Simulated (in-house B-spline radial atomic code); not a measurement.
**RPA and G0W0 on wB97X: Og6+**

Configuration [Rn] 5f14 6d10 7s2, mean-field start wB97X. Computed with an all-electron radial atomic-structure program (B-spline basis): all electrons, scalar-relativistic (spin-free one-electron X2C), finite nucleus, each spin shell either full or empty, empty states to l = 9 with an (l + 1/2)⁻⁴ tail; G0W0 by contour deformation at full frequency.

The configuration is carried over from the isoelectronic series.

Without the two-electron picture change, the correlation of inner shells comes somewhat too large for so heavy an element.

Command:
```bash
python run_gw.py task.json out
```
Settings (radii: box in bohr, nucleus in fm):
```
Z                        118
electrons                112
configuration            [Rn] 5f14 6d10 7s2
hamiltonian              x2c
method                   wb97x
lmax                     9
rms_radius               6.13519
spin_polarised           False
box_radius               9.29
intervals                65
ion_configuration        [Rn] 5f14 6d10 7s1
```

Cost of the run: 34 s on 1 thread of Arm Neoverse N1, with other jobs on the host.

Energies (hartree):

| term | value |
| --- | --- |
| mean-field total | -54323.60199 |
| Hartree-Fock functional on these orbitals | -54300.09437 |
| direct second order | -12.501 |
| second-order exchange | 2.9927 |
| SOSEX correction | 2.8619 |

(1) What is the RPA correlation energy, and what remains with SOSEX?

Quasi-particle levels (eV):

```
level  occupied  mean field  Σx - vxc     Σc  QP weight     G0W0
   7s       yes      -91.33     -0.90      ?          ?        ?
   6d       yes     -103.60     -3.51  -0.76      0.967  -107.87
   5f       yes     -225.20    -12.35   4.29      0.916  -233.26
   7p        no      -57.25      1.98  -1.54      0.981   -56.81
```

G0W0 = mean field + (Σx - vxc) + Σc, with Σc (partial-wave tail included) taken at the quasi-particle energy. Only the outer levels were computed. Levels of low weight are left out.

(2) Where does G0W0 put 7s?

(3) What does it cost to remove one electron (to [Rn] 5f14 6d10 7s1) by differences of total energies, each species on its own start (correlation terms add to the Hartree-Fock functional)?

Answers

(1) RPA gives -11.179 hartree (-2.72 eV per electron); RPA + SOSEX gives -8.3168, and the second-order doubles -9.508 hartree (no singles). RPA lacks exchange-type terms and so overcorrelates at short range.

(2) At -94.37 eV, with Σc = -2.13 eV and a quasi-particle weight of 0.975.

(3) wB97X 93.31 eV, Hartree-Fock functional 91.85 eV, + RPA 94.19 eV, + RPA + SOSEX 93.76 eV, + second order 95.06 eV.
